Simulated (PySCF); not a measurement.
Trends in electronic spectra. Level of theory: TDDFT PBE0/def2-SVPD, vertical, gas phase, core orbitals frozen in the response in PySCF. Geometries: GFN2-xTB; one conformer of each isolated species. Triplets are in the Tamm–Dancoff approximation. 'Strongest' means the level of largest summed f among the lowest 8 singlets; it needn't be the same kind of state in each.

Question: Rank by computed LUMO energy, highest first.
A. `[SiH3]/N=C\C1=CC1`
B. `C=C1C=C([SiH](Cl)Cl)C1=C`
C. `C(=C/[SiH2]C#N)/C`
D. `C(=N\C[SiH3])/C#C`
E. `C=C1CC=N[SiH2]1`
F. `C(#CC)/C=N\[SiH3]`
G. `[Si@@H]1(C)C[C@H]1C#N`
H. `N(=C/CC#C)/[SiH3]`

Answer: G (-0.17 eV), E (-0.64 eV), H (-0.82 eV), C (-0.98 eV), D (-1.40 eV), F (-1.52 eV), B (-1.78 eV), A (-2.00 eV).

```tsv
SMILES	LUMO (eV)	T1 (eV)	f (strongest)	f (S1)	first f ≥ 0.01 (nm)	S1 mainly
C[Si@@H]1C[C@H]1C#N	-0.17	4.96	0.10	0.103	199	H→L (53%)
C=C1CC=N[SiH2]1	-0.64	3.87	0.18	0.001	203	H→L (50%)
C#CC/C=N\[SiH3]	-0.82	3.61	0.08	0.001	205	H→L (97%)
C/C=C\[SiH2]C#N	-0.98	4.12	0.16	0.158	192	H→L (64%)
C#C/C=N/C[SiH3]	-1.40	3.44	0.47	0.004	229	H-1→L (86%)
CC#C/C=N\[SiH3]	-1.52	3.11	0.29	0.001	229	H→L (99%)
C=C1C=C([SiH](Cl)Cl)C1=C	-1.78	2.86	0.52	0.050	275	H→L (66%)
[SiH3]/N=C\C1=CC1	-2.00	2.76	0.33	0.001	253	H→L (98%)
```

H and L stand for HOMO and LUMO.

- `C[Si@@H]1C[C@H]1C#N`: Löwdin shares by element: HOMO carbon 40% or more, silicon 22%, nitrogen 16% (atoms not listed hold the other 23%); LUMO silicon 38%, carbon 20% or more, hydrogen 12% or more (atoms not listed hold the other 30%).
- `C=C1CC=N[SiH2]1`: Löwdin shares by element: HOMO nitrogen 57%, carbon 19% or more, silicon 8% (atoms not listed hold the other 15%); LUMO carbon 61% or more, silicon 9% (atoms not listed hold the other 30%).
- `C#CC/C=N\[SiH3]`: Löwdin shares by element: HOMO nitrogen 50%, carbon 20% or more, silicon 10% (atoms not listed hold the other 21%); LUMO carbon 43% or more, nitrogen 30%, silicon 7% (atoms not listed hold the other 20%).
- `C/C=C\[SiH2]C#N`: Löwdin shares by element: HOMO carbon 79% or more, silicon 5% (atoms not listed hold the other 16%); LUMO carbon 57% or more, silicon 18% (atoms not listed hold the other 25%).
- `C#C/C=N/C[SiH3]`: Löwdin shares by element: HOMO carbon 50% or more, nitrogen 22% (atoms not listed hold the other 28%); LUMO carbon 53% or more, nitrogen 29% (atoms not listed hold the other 18%).
- `CC#C/C=N\[SiH3]`: Löwdin shares by element: HOMO nitrogen 60%, carbon 12% or more, silicon 11%, hydrogen 6% or more; LUMO carbon 55% or more, nitrogen 27% (atoms not listed hold the other 18%).
- `C=C1C=C([SiH](Cl)Cl)C1=C`: Löwdin shares by element: HOMO carbon 68% or more (atoms not listed hold the other 31%); LUMO carbon 64% or more, silicon 9% (atoms not listed hold the other 27%).
- `[SiH3]/N=C\C1=CC1`: Löwdin shares by element: HOMO nitrogen 54%, carbon 13% or more, silicon 11%, hydrogen 6% or more (atoms not listed hold the other 15%); LUMO carbon 60% or more, nitrogen 24% (atoms not listed hold the other 15%).

Time and hardware: 8 timed runs behind this (TDDFT PBE0/def2-SVPD; inputs of 13 to 15 atoms) took 20 to 43 s of wall time each (median 25 s), on one thread of various Arm Neoverse and Intel Xeon processors. The hosts were shared with other jobs.
